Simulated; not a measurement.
Consider the ligand exchange at the Al–C bond: `C#[C][AlH2]` + `[SiH3][AlH][SH]` → `[AlH2][S][AlH][SiH3]` + `C#C`.

Isolated molecules relaxed with PBE0-D4/def2-TZVP; ΔE leaves out vibrations. CBS: MP2 limit from def2 TZ/QZ plus the TZ coupled-cluster correction, frozen cores. This one scheme is used for every species. Functionals use def2-TZVPP. B3LYP here is the variant with VWN-RPA as its local correlation; programs differ in this. HSE06 is defined as in plane-wave codes. Each species was taken in one conformer, which may not be the lowest. Close contacts that the SMILES don't draw, and that count in the energies: H···Al 2.01 Å in `[AlH2][S][AlH][SiH3]`.

`C#[C][AlH2]`:

Cartesian coordinates in Å:
```
C 0.185 -1.389 -1.187
C 0.064 -0.472 -0.404
Al -0.129 0.969 0.827
H 0.292 -2.196 -1.875
H -0.040 0.664 2.375
H -0.371 2.425 0.264
```

`[SiH3][AlH][SH]`:

Cartesian coordinates in Å:
```
Si 0.235 1.352 0.741
Al -0.276 -0.539 -0.726
S 0.184 -2.531 0.045
H 0.878 0.912 2.010
H -1.007 2.099 1.090
H 1.154 2.314 0.068
H -0.912 -0.438 -2.174
H -0.255 -3.168 -1.054
```

`[AlH2][S][AlH][SiH3]`:

Cartesian coordinates in Å:
```
Al 1.503 0.563 0.650
S 0.323 2.382 0.097
Al -1.427 1.153 -0.136
Si -0.630 -1.144 -0.510
H 1.013 -0.190 1.961
H 2.970 0.438 0.074
H -2.920 1.662 -0.209
H -0.887 -2.235 0.463
H 0.895 -0.967 -0.498
H -0.841 -1.662 -1.892
```

`C#C`:

Cartesian coordinates in Å:
```
C -0.530 0.124 -0.250
C 0.530 -0.124 0.250
H -1.472 0.344 -0.694
H 1.472 -0.344 0.694
```

(1) Is it downhill or uphill in electronic energy at CCSD(T)/CBS, and by how much? (Estimate.)

(2) What do these levels give: BLYP-D4, B97M-V, B3LYP-D4, HSE06-D4, BHLYP-D4, ωB97M-V, B2PLYP, PBE-QIDH, revPBE, LC-ωPBE, RPA@PBE/def2-TZVPP, SCS-MP2/def2-TZVPP? (Estimate.)

Largest T1 diagnostic among the species: 0.013.

Answers

(1) The calculation gave: Downhill: ΔE = -67.0 kJ/mol.

(2) The program gave: BLYP-D4 -54.6, B97M-V -61.2, B3LYP-D4 -57.8, HSE06-D4 -74.5, BHLYP-D4 -60.7, ωB97M-V -67.9, B2PLYP -53.1, PBE-QIDH -71.1, revPBE -56.4, LC-ωPBE -69.7, RPA@PBE/def2-TZVPP -51.9, SCS-MP2/def2-TZVPP -56.8 kJ/mol.

At CCSD(T), def2-SVP lies +10.8 kJ/mol from the extrapolated value and def2-TZVPP +5.4 kJ/mol. The D4 term adds −11.9 kJ/mol with B3LYP and −6.3 kJ/mol with PBE0; it sums over pairs of atoms, weighted by their polarisabilities, and B3LYP, whose exchange is more repulsive, gets the larger term.

Wall-clock times of runs on species here (4 to 10 atoms): CCSD(T)/def2-SVP single point (4 runs), 0.25 to 4.2 s each; HSE06-D4/def2-TZVPP single point, 1.5 s; BHLYP-D4/def2-TZVPP single point (4 runs), 0.4 to 8 s each; B97M-V/def2-TZVPP single point (4 runs), 0.85 to 20 s each; PBE0-D4/def2-TZVP relaxation (4 runs), 2.4 s to 2.3 min each; PBE0-D4/def2-TZVP vibrational analysis (4 runs), 6 s to 4.4 min each. They ran on 2 threads of Arm Neoverse V1 or Arm Neoverse V2 (where recorded). Some hosts were shared with other jobs. The program was a development build.
